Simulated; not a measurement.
Species: Th+. Configuration: [Rn] 6d1 7s2 (the NIST ground configuration).

Calculated with a radial shooting solver on a logarithmic mesh with Libxc functionals: Dirac Kohn-Sham, PBE, spin-unpolarised, spherical densities, point nucleus; open shells fill j = l - 1/2 first.

Energy parts (hartree):
part                       energy
total                 -26536.3090
kinetic                32189.4483
electron-nucleus      -68171.7575
Hartree                 9905.3137
exchange-correlation    -459.3135

Orbitals (lengths in bohr, moments of r in powers of bohr; <r^-3> diverges for s and p1/2; r(max) is where P^2 peaks):
orbital  occ.  eigenvalue (hartree)  <r^-3>    r(max)      <r>
1s1/2       2             -4035.966       -  0.008434  0.01409
2s1/2       2             -747.7667       -   0.05016  0.05842
2p1/2       2             -720.3593       -   0.03601  0.04745
2p3/2       4             -594.1296   32620   0.04469  0.05741
3s1/2       2             -187.5656       -    0.1414   0.1520
3p1/2       2             -175.1586       -    0.1311   0.1430
3p3/2       4             -146.2454    8013    0.1484   0.1610
3d3/2       4             -126.5163    1422    0.1144   0.1390
3d5/2       6             -120.5872    1108    0.1190   0.1443
4s1/2       2             -47.35021       -    0.3154   0.3314
4p1/2       2             -41.80692       -    0.3116   0.3303
4p3/2       4             -34.35550    2085    0.3455   0.3663
4d3/2       4             -25.50217   345.1    0.3337   0.3643
4d5/2       6             -24.12487   261.9    0.3436   0.3753
4f5/2       6             -12.51385   63.47    0.2942   0.3676
4f7/2       8             -12.16274   59.56    0.2986   0.3732
5s1/2       2             -10.63098       -    0.6608   0.6980
5p1/2       2              -8.52400       -    0.6821   0.7288
5p3/2       4              -6.81745   475.9    0.7538   0.8078
5d3/2       4              -3.74220   64.00    0.8216   0.9136
5d5/2       6              -3.49112   47.97    0.8455   0.9419
6s1/2       2              -1.94497       -     1.414    1.534
6p1/2       2              -1.33609       -     1.545    1.712
6p3/2       4              -1.04424   79.16     1.728    1.929
6d3/2       1              -0.36034   6.003     2.305    2.798
6d5/2       0              -0.33727   4.368     2.397    2.913
7s1/2       2              -0.36887       -     3.360    3.726

The highest occupied level is 6d3/2 at -9.805 eV. For comparison, the ionisation energy in NIST's Atomic Spectra Database is 12.1 eV (measured). In exact Kohn-Sham theory the highest level is minus the ionisation energy, but local and semilocal functionals leave it too shallow, through self-interaction and a potential that decays too fast; potentials with the right tail come closer. Summed over all electrons, <r^2> = 89.00 bohr^2, which gives a Langevin (diamagnetic) susceptibility term of -70.5 x 10^-6 cm^3/mol.

Beside tabulated values, note that spin-unpolarised runs miss the spin-polarisation part of the exchange energy of open shells.

The calculation behind this took 0.3 s on one thread of Arm Neoverse N1. The host was shared with other jobs.
